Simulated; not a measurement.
## Cost against result

Saddle point of C$_{2}$H$_{5}$AlCl$_{2}$, closed shell (AlHCl₂ ([Cl][AlH][Cl]) + C₂H₄ (C=C) → C₂H₅AlCl₂ ([CH3][CH2][Al]([Cl])[Cl]); bonds formed: Al1–C5, H2–C6; bonds broken: Al1–H2), PBE0-D4/def2-TZVP structure:

```
10
angstrom
Al -0.2054 -1.1098 0.3512
H 1.3445 -0.8163 -0.1493
Cl -1.1981 -2.3644 -1.0094
Cl -0.2629 -1.4507 2.4228
C -0.6333 0.8990 -0.0670
C 0.7180 0.7833 -0.4037
H -1.3761 0.8907 -0.8559
H -0.9041 1.3521 0.8793
H 1.0264 0.6811 -1.4380
H 1.4909 1.1351 0.2702
```

Barriers are electronic and count from the start structure reached by relaxing down the imaginary mode.

Program: an electronic-structure code. Basis: as named in each row. Cores are frozen in the correlated methods. B3LYP uses VWN-RPA correlation. Extrapolation: Hartree–Fock as exp(−7.88 √X), correlation as X^−2.97.

Times are rough, for one single point on 4 threads of a shared host (Intel Xeon Platinum 8488C).

The estimate by CCSD(T) at an estimated basis limit (MP2 extrapolated from triple and quadruple zeta, plus CCSD(T) − MP2 in triple zeta) is 18.36 kcal/mol.

```csv
method,basis,time (s),barrier (kcal/mol),method less estimate
HF,STO-3G,under 1,27.41,9.05
PBE-D4,STO-3G,under 1,12.31,-6.05
SPW92,def2-SVP,under 1,6.92,-11.44
B3LYP-D4,6-31G,under 1,21.61,3.25
PBE-D4,def2-SVP,under 1,11.52,-6.84
PBE0-D4,def2-SVP,under 1,13.07,-5.29
SPW92,def2-TZVPP,1,7.56,-10.80
PBE-D4,def2-TZVPP,2,11.96,-6.40
BLYP-D4,def2-TZVPP,2,16.27,-2.09
B3LYP-D4,def2-TZVPP,2,16.97,-1.39
BHLYP-D4,def2-TZVPP,2,19.03,0.67
PBE0-D4,def2-TZVPP,3,13.53,-4.83
r2SCAN-D4,def2-TZVPP,3,12.34,-6.02
wB97M-V,def2-SVP,3,16.29,-2.07
CCSD(T),def2-SVP,3,19.18,0.82
CAM-B3LYP-D4,def2-TZVPP,3,17.38,-0.98
r2SCAN0-D4,def2-TZVPP,3,13.80,-4.56
RPA on PBE,def2-TZVPP,4,17.35,-1.01
B2PLYP,def2-TZVPP,4,17.19,-1.17
PBE-QIDH,def2-TZVPP,4,15.32,-3.04
B97M-V,def2-TZVPP,6,14.30,-4.06
wB97X-V,def2-TZVPP,6,16.88,-1.48
wB97M-V,def2-TZVPP,6,17.30,-1.06
MP2,def2-QZVPP,17,18.11,-0.25
CCSD(T),def2-TZVPP,76,18.25,-0.11
```

All methods are single points on the PBE0-D4 structures.

T1 diagnostic: at most 0.013.

Labels in which every atom is bracketed show which atoms are joined, not bond orders.
